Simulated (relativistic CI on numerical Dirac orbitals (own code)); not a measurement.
Method of calculation: Dirac-Coulomb-Breit CI, separate exchange-only KLI orbitals for each configuration, model QED, unscaled Slater integrals (own radial code, finite nucleus).

The strongest absorption lines from the ground level of an ion, among the configurations computed and to levels below about 44200 eV (vacuum wavelength in nm, gf): 0.03020 (0.2), 0.03021 (0.0019), 0.03128 (0.007), 0.03691 (0.092), 0.03739 (0.77), 0.04080 (0.28), 0.04176 (0.025), 0.10878 (0.6).

Which ion is it?
A. Rg¹⁰⁵⁺
B. Rg¹⁰⁷⁺
C. No⁹⁶⁺
D. Rg¹⁰³⁺

A. Rg¹⁰⁵⁺ has 6 electrons and the ground level 2s2 2p2 3P_0; the strongest line goes to 2s2 2p 3d 3D°_1. The pattern of lines fixes the number of electrons, and along that sequence the line energies rise steadily with the charge (about as its square where n changes within one kind of shell, about linearly where n is kept but much faster in heavy ions where fine structure, which grows about as Z⁴, sets the gap, and irregularly where shells cross), which fixes Z. Configurations outside the model, such as inner-shell arrays, can give stronger lines. At this charge energies of transitions that change n are usually good to better than 1 %, and those within a shell (Δn = 0) to a few per cent.

LS names give the leading component of a level, which can be under half, so a name can repeat, a term be missing and a line seem to break the LS rules.

Timing: the calculation behind this took 0.89 s of wall time on one thread (processor not recorded).
